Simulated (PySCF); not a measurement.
# NMR parameters of Zn(StBu)2

Zn(StBu)2, C8H18S2Zn, point group C2.

Cartesian coordinates in Å; atom numbers follow the order of the lines, from 1:
```xyz
29

Zn    0.913   -0.922    0.011
S     0.836   -0.856    2.184
C     1.171    0.970    2.371
C     0.082    1.779    1.673
C     1.148    1.237    3.874
C     2.542    1.310    1.794
H     0.230    2.858    1.852
H     0.101    1.623    0.581
H    -0.916    1.498    2.040
H     1.342    2.305    4.071
H     0.170    0.979    4.306
H     1.918    0.646    4.392
H     2.566    1.156    0.701
H     3.326    0.684    2.242
H     2.788    2.369    1.981
S     0.871   -0.871   -2.164
C    -0.955   -1.199   -2.367
C    -1.766   -0.104   -1.681
C    -1.207   -1.181   -3.872
C    -1.305   -2.566   -1.787
H    -2.844   -0.251   -1.867
H    -1.619   -0.118   -0.587
H    -1.480    0.891   -2.050
H    -2.274   -1.370   -4.078
H    -0.940   -0.206   -4.306
H    -0.615   -1.956   -4.381
H    -1.159   -2.587   -0.693
H    -0.680   -3.355   -2.229
H    -2.365   -2.807   -1.980
```

GIAO calculations in PySCF on the PBE0-D3(BJ)/def2-SVP structure: isolated species, non-relativistic, equivalent atoms averaged; basis pcSseg-1 (pcSseg-2 on Zn).

Q: Give the isotropic shieldings (ppm) with B3LYP, PBE, PBE0.

A: 
```
                                                               atoms                       environment  B3LYP    PBE   PBE0
                                                                 Zn1                  Zn bonded to 2 S   1558   1513   1585
                                                              S2/S16            sulfur bonded to C, Zn    406    383    445
                                                              C3/C17           carbon bonded to 3 C, S  129.5  128.2  137.3
                                                C4/C5/C6/C18/C19/C20           carbon bonded to C, 3 H  136.8  136.9  142.6
H7/H8/H9/H10/H11/H12/H13/H14/H15/H21/H22/H23/H24/H25/H26/H27/H28/H29  hydrogen on a carbon bonded to C  29.83  29.55  29.71
                                                  HOMO–LUMO gap (eV)                                 –   5.68   4.15   6.19
```

Q: And the chemical shifts, against references computed in the same way?

A: 
| atoms | nucleus, reference | B3LYP | PBE | PBE0 |
| --- | --- | --- | --- | --- |
| S2/S16 | 33S, CS2 | 80 | 108 | 50 |
| C3/C17 | 13C, TMS | 49.8 | 51.8 | 47.1 |
| C4/C5/C6/C18/C19/C20 | 13C, TMS | 42.4 | 43.1 | 41.8 |
| H7/H8/H9/H10/H11/H12/H13/H14/H15/H21/H22/H23/H24/H25/H26/H27/H28/H29 | 1H, TMS | 1.56 | 1.65 | 1.55 |

Q: Which part of the shielding of Zn1 depends on the functional?

A: Diamagnetic: B3LYP 2529, PBE 2529, PBE0 2528 ppm; paramagnetic: B3LYP -971, PBE -1015, PBE0 -944 ppm. The diamagnetic part, set mainly by inner electrons, hardly moves; the paramagnetic part goes with low-lying magnetically allowed excitations and carries the spread.

Wall times with 29 atoms in the input: PBE0/pcSseg-1 Zn:pcSseg-2 NMR shielding, 1.8 min; B3LYP/pcSseg-1 Zn:pcSseg-2 NMR shielding, 1.8 min; PBE/pcSseg-1 Zn:pcSseg-2 NMR shielding, 2.2 min. They ran on 2 threads of AMD EPYC 7R43. The times give a sense of scale, and aren't a controlled comparison. The hosts were shared with other jobs.
